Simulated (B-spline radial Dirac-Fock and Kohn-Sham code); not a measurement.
Energy-loss ionisation edge O3 (5p3/2) of Ac

System: atomic actinium, configuration [Rn] 6d1 7s2. These are calculated numbers from a radial atomic solver; the model is the first Born approximation with generalised oscillator strengths from a Dirac-Hartree-Slater potential (longitudinal and transverse terms; continuum final states only, so no white lines or fine structure). The edge is taken at 167.0 eV (tabulated value).

Edge shape dσ/dE in barn per eV:

| E − edge (eV) | 80 kV, 5 mrad | 100 kV, 20 mrad | 300 kV, 10 mrad |
| --- | --- | --- | --- |
| 1 | 73.3 | 171 | 91.1 |
| 3 | 69.8 | 173 | 91.2 |
| 6 | 65.7 | 174 | 90.6 |
| 10 | 61.1 | 168 | 87.0 |
| 15 | 55.8 | 153 | 79.5 |
| 20 | 50.9 | 137 | 71.8 |
| 30 | 42.2 | 112 | 58.9 |
| 40 | 35.4 | 93.5 | 49.3 |
| 50 | 30.3 | 79.1 | 41.9 |
| 65 | 24.6 | 63.1 | 33.7 |
| 80 | 20.3 | 51.2 | 27.6 |
| 100 | 16.0 | 39.4 | 21.6 |
| 125 | 12.4 | 29.6 | 16.5 |
| 150 | 9.76 | 23.1 | 13.1 |
| 200 | 6.37 | 15.6 | 9.04 |
| 250 | 4.34 | 11.3 | 6.66 |
| 300 | 3.05 | 8.60 | 5.09 |

For the first setting the maximum lies 1 eV above the edge. The intensity 300 eV above the edge is 4.2 % of the maximum.
